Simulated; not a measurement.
C2H21N5NiOS⁺, that is [Ni(dmso-O)(NH3)5]2+ with one electron more. Total charge 1; quartet. Geometry r2SCAN-D4/def2-SVP, that of the charge +2 triplet.

| atom | x (Å) | y (Å) | z (Å) |
| --- | --- | --- | --- |
| Ni1 | 0.0233 | 0.4003 | 1.0106 |
| O2 | -0.3290 | -0.5778 | -0.8158 |
| S3 | 0.4844 | -0.5862 | -2.1502 |
| C4 | -0.6704 | -0.0011 | -3.4062 |
| C5 | 0.5665 | -2.3224 | -2.6287 |
| H6 | -0.1974 | -0.1012 | -4.3951 |
| H7 | -1.5944 | -0.5957 | -3.3469 |
| H8 | -0.8694 | 1.0606 | -3.2050 |
| H9 | -0.4496 | -2.7442 | -2.6131 |
| H10 | 1.2182 | -2.8381 | -1.9101 |
| H11 | 1.0093 | -2.3893 | -3.6342 |
| N12 | 0.2029 | 1.3208 | 2.9285 |
| H13 | 1.1073 | 1.1917 | 3.3935 |
| H14 | -0.4818 | 0.9780 | 3.6099 |
| H15 | 0.0643 | 2.3366 | 2.9191 |
| N16 | 1.4976 | -1.0873 | 1.4467 |
| H17 | 1.5299 | -1.4423 | 2.4079 |
| H18 | 2.4739 | -0.8704 | 1.2227 |
| H19 | 1.2707 | -1.9026 | 0.8699 |
| N20 | -1.5477 | 1.7199 | 0.4181 |
| H21 | -2.0163 | 1.2391 | -0.3562 |
| H22 | -1.3042 | 2.6439 | 0.0487 |
| H23 | -2.2844 | 1.9093 | 1.1049 |
| N24 | -1.4793 | -0.9802 | 1.6500 |
| H25 | -2.3723 | -0.6129 | 1.9922 |
| H26 | -1.2222 | -1.6999 | 2.3321 |
| H27 | -1.7066 | -1.4893 | 0.7889 |
| N28 | 1.5411 | 1.6774 | 0.2000 |
| H29 | 1.2343 | 2.6188 | -0.0655 |
| H30 | 1.9723 | 1.3016 | -0.6519 |
| H31 | 2.3289 | 1.8429 | 0.8352 |

Single mean-field runs in def2-TZVP are fitted with def2-universal-jkfit. At PBE0-D4/def2-TZVP a doublet of charge 1 lies 0.35 eV below the quartet, each at its own geometry.

Task: Estimate the α-spin orbital energies around the gap (eV) with PBE-D4/def2-TZVP, r2SCAN-D4/def2-TZVP, PBE0-D4/def2-TZVP.

Result: 
```
orbital  PBE-D4/def2-TZVP  r2SCAN-D4/def2-TZVP  PBE0-D4/def2-TZVP
 HOMO−5             -9.36               -10.08             -12.59
 HOMO−4             -9.24                -9.84             -11.54
 HOMO−3             -9.18                -9.78             -11.28
 HOMO−2             -8.20                -8.81             -10.39
 HOMO−1             -8.05                -8.75             -10.32
   HOMO             -4.49                -4.33              -4.59
   LUMO             -3.78                -3.58              -2.98
 LUMO+1             -3.56                -3.29              -2.82
 LUMO+2             -3.33                -3.04              -2.63
 LUMO+3             -3.24                -2.96              -2.39
 LUMO+4             -3.01                -2.60              -2.26
 LUMO+5             -2.49                -2.05              -1.63
 β HOMO             -8.35                -9.04             -10.65
 β LUMO             -6.02                -5.25              -3.73
```

Wall times with 31 atoms in the input: PBE-D4/def2-TZVP single point, 3.7 s; r2SCAN-D4/def2-TZVP single point, 4.8 s; PBE0-D4/def2-TZVP single point, 6.5 s. They ran on one NVIDIA H100 GPU, with 2 threads of AMD EPYC 7R13. Launch command: `dft run in.yaml --threads 2 --pin off --events-out ev --progress --plain --max-ram 22528MiB --backend cuda --devices 0, --max-vram 18GiB`. Each time covers all that its run computed. The hosts and some GPUs were shared with other jobs. The program was a development build.
